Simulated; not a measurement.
Values are calculated unless marked as measured or tabulated.
Exchange energies: the exact (Fock) value of the Kohn-Sham orbitals and density-functional approximations, as 100 (|E| - |E exact|)/|E exact|, negative where the magnitude is too small. Species: P [Ne] 3s2 3p3; Kr3+ [Ar] 3d10 4s2 4p3. Level of theory: non-relativistic Kohn-Sham, r2SCAN, spin-polarised, spherical densities, point nucleus; meta-GGA in the generalised Kohn-Sham scheme (a radial shooting solver on a logarithmic mesh with Libxc functionals). Every spin shell is full or empty, so the densities are truly spherical. Functionals are evaluated on that one density, not self-consistently.

| functional | P | Kr3+ |
|---|---|---|
| exact (hartree) | -22.6295 | -92.7908 |
| LDA | -8.11 | -5.56 |
| B88 | -0.03 | +0.07 |
| revPBE | -0.13 | -0.21 |
| PW91 | -0.15 | +0.02 |
| WC | -1.65 | -0.97 |
| SOGGA | -3.60 | -2.54 |
| B86b | +0.07 | +0.07 |
| EV93 | +1.33 | +0.03 |
| TPSS | +0.22 | -0.10 |
| SCAN | +0.28 | +0.25 |
| MS2 | +0.13 | -0.42 |
| MVS | -0.18 | +0.06 |

Time and hardware: of two timed runs behind this, the shorter took 0.21 s of wall time and the longer 0.25 s, on one thread (processor not recorded).
